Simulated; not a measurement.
**Nudged elastic band run: C$_{2}$H$_{8}$N$_{2}$Si**

Input:

```yaml
crystal:
  periodic: [false, false, false]
  atoms:
    - { symbol: "N", position_ang: [-1.979741, 0.060117, 0.477552] }
    - { symbol: C, position_ang: [-0.771979, -0.38964, -0.146471] }
    - { symbol: "N", position_ang: [0.016684, 0.600902, -1.019789] }
    - { symbol: C, position_ang: [1.431682, 0.149025, -0.765157] }
    - { symbol: Si, position_ang: [0.841252, -0.672307, 0.856534] }
    - { symbol: H, position_ang: [-1.819601, 0.842576, 1.117708] }
    - { symbol: H, position_ang: [-2.68335, 0.344635, -0.211086] }
    - { symbol: H, position_ang: [-1.019838, -1.250309, -0.78891] }
    - { symbol: H, position_ang: [-0.107177, 1.530066, -0.597819] }
    - { symbol: H, position_ang: [2.150196, 0.978011, -0.721412] }
    - { symbol: H, position_ang: [1.761932, -0.543665, -1.553655] }
    - { symbol: H, position_ang: [1.314816, -2.00742, 1.380967] }
    - { symbol: H, position_ang: [0.885622, 0.323409, 1.986339] }
basis:
  gaussian: { orbitals: def2-mTZVP }
hamiltonian:
  xc: pbe
neb:
  order_check: false
  images: 7
  f_tol: 0.05
  max_iterations: 60
  initial_path: linear
  final_atoms:
    - { symbol: "N", position_ang: [-1.89320714, -0.12532934, 0.10933971] }
    - { symbol: C, position_ang: [-0.52653727, -0.48528935, -0.28318084] }
    - { symbol: "N", position_ang: [0.09481183, 0.69671639, -0.95888479] }
    - { symbol: C, position_ang: [1.53665796, 0.24718548, -0.77755213] }
    - { symbol: Si, position_ang: [0.97160973, -0.70924118, 0.78786688] }
    - { symbol: H, position_ang: [-2.03322068, 0.71697452, 0.77679455] }
    - { symbol: H, position_ang: [-2.43239302, 0.12354358, -0.73646175] }
    - { symbol: H, position_ang: [-2.36136954, -0.92959202, 0.54241687] }
    - { symbol: H, position_ang: [0.01417974, 1.54564557, -0.34108208] }
    - { symbol: H, position_ang: [2.22796707, 1.09468308, -0.68397559] }
    - { symbol: H, position_ang: [1.83633378, -0.38105217, -1.62602059] }
    - { symbol: H, position_ang: [1.47988003, -2.0650168, 1.21807153] }
    - { symbol: H, position_ang: [1.10578551, 0.23617224, 1.98746922] }
```

Launched with:

```bash
$ dft run input.yaml --threads 2 --pin off --max-ram 3072MiB --backend cpu --events-out ev --progress --plain --runs-dir out
```

Output, in part (warnings, iteration lines, the closing report on the highest movable image, with atoms numbered from 0):

```
NEB end point (image 0): max|allowed force component| = 1.011e-2 eV/Å (the criterion of neb.relax_end_points is 1.000e-2)
NEB end point (image 8): max|allowed force component| = 1.004e-2 eV/Å (the criterion of neb.relax_end_points is 1.000e-2)
NEB iter   1: max|band force component| = 5.943e0 eV/Å  barrier→ = 3.9293 eV  barrier← = 1.2990 eV  Δτ_max = 0.1440 Å  (273 SCF iters)
NEB iter   2: max|band force component| = 2.109e0 eV/Å  barrier→ = 3.5802 eV  barrier← = 0.9500 eV  Δτ_max = 0.1322 Å  (214 SCF iters)
NEB iter   3: max|band force component| = 7.172e-1 eV/Å  barrier→ = 3.4553 eV  barrier← = 0.8250 eV  Δτ_max = 0.0757 Å  (216 SCF iters)
NEB iter   4: max|band force component| = 5.798e-1 eV/Å  barrier→ = 3.3894 eV  barrier← = 0.7591 eV  Δτ_max = 0.0392 Å  (221 SCF iters)
NEB iter   5: max|band force component| = 1.065e0 eV/Å  barrier→ = 3.3429 eV  barrier← = 0.7126 eV  CI = image 5  Δτ_max = 0.1374 Å  (221 SCF iters)
NEB iter   6: max|band force component| = 4.424e-1 eV/Å  barrier→ = 3.4925 eV  barrier← = 0.8622 eV  CI = image 5  Δτ_max = 0.0237 Å  (222 SCF iters)
NEB iter   7: max|band force component| = 1.762e-1 eV/Å  barrier→ = 3.4841 eV  barrier← = 0.8538 eV  CI = image 5  Δτ_max = 0.0267 Å  (225 SCF iters)
NEB iter   8: max|band force component| = 6.293e-2 eV/Å  barrier→ = 3.4819 eV  barrier← = 0.8516 eV  CI = image 5  Δτ_max = 0.0098 Å  (226 SCF iters)
NEB iter   9: max|band force component| = 1.010e-1 eV/Å  barrier→ = 3.4817 eV  barrier← = 0.8515 eV  CI = image 5  Δτ_max = 0.0049 Å  (228 SCF iters)
NEB iter  10: max|band force component| = 3.034e-2 eV/Å  barrier→ = 3.4815 eV  barrier← = 0.8513 eV  CI = image 5  Δτ_max = 0.0000 Å  (432 SCF iters)
Total energy: -13048.11501788 eV, -479.5093825771 hartree
Atom 0 at    -1.967364    -0.143700     0.191682 Å, force    -0.012598     0.005516     0.016832 eV/Å
Atom 1 at    -0.554739    -0.402345    -0.270758 Å, force     0.004017    -0.000960     0.009868 eV/Å
Atom 2 at     0.103246     0.706321    -1.023720 Å, force    -0.002494     0.006409    -0.016780 eV/Å
Atom 3 at     1.538276     0.311372    -0.732332 Å, force     0.001769     0.030255     0.022798 eV/Å
Atom 4 at     0.930274    -0.631875     0.825644 Å, force     0.007532     0.003663     0.005383 eV/Å
Atom 5 at    -2.167385     0.415646     1.064737 Å, force    -0.000793    -0.002681    -0.002099 eV/Å
Atom 6 at    -2.554387     0.202597    -0.574166 Å, force     0.010199    -0.007269    -0.010682 eV/Å
Atom 7 at    -1.770055    -1.240020    -0.100507 Å, force    -0.008095    -0.001539    -0.007247 eV/Å
Atom 8 at    -0.067378     1.595712    -0.508159 Å, force     0.001326     0.002671     0.006150 eV/Å
Atom 9 at     2.199004     1.180645    -0.618670 Å, force    -0.012891    -0.017544    -0.001433 eV/Å
Atom 10 at     1.921294    -0.325066    -1.539794 Å, force     0.009306    -0.016784    -0.021161 eV/Å
Atom 11 at     1.427890    -1.988526     1.257785 Å, force    -0.001877     0.000513    -0.001119 eV/Å
Atom 12 at     0.981822     0.284637     2.043058 Å, force     0.004600    -0.002250    -0.000511 eV/Å
Dipole moment:    -0.529438     0.219145     0.295111 e Å
```

It converged. Neighbouring images differ by up to 1.4 eV, so the band resolves the path poorly. Another band between the same ends (7 images) ends at a top of the same energy, where a vibrational analysis finds 1 clearly imaginary mode. The orbitals stay closed-shell, which can raise the energy where a bond breaks towards radicals; this wasn't checked here.

Final band (atoms are numbered from 1 in the order of the input):

| image | path coordinate (Å) | energy (eV) | C2–H8 (Å) | N1–H8 (Å) |
| --- | --- | --- | --- | --- |
| 0 | 0.00 | 0.00 | 1.10 | 2.06 |
| 1 | 0.31 | 0.06 | 1.10 | 2.01 |
| 2 | 0.62 | 0.45 | 1.11 | 1.85 |
| 3 | 0.93 | 1.45 | 1.14 | 1.63 |
| 4 | 1.23 | 2.83 | 1.27 | 1.39 |
| 5 | 1.54 | 3.48 | 1.49 | 1.15 |
| 6 | 1.93 | 3.00 | 1.80 | 1.03 |
| 7 | 2.33 | 2.68 | 2.01 | 1.02 |
| 8 | 2.72 | 2.63 | 2.06 | 1.03 |

The run took 3.2 min on 2 threads of Arm Neoverse V2, on a shared host, peak memory 0.16 GiB.
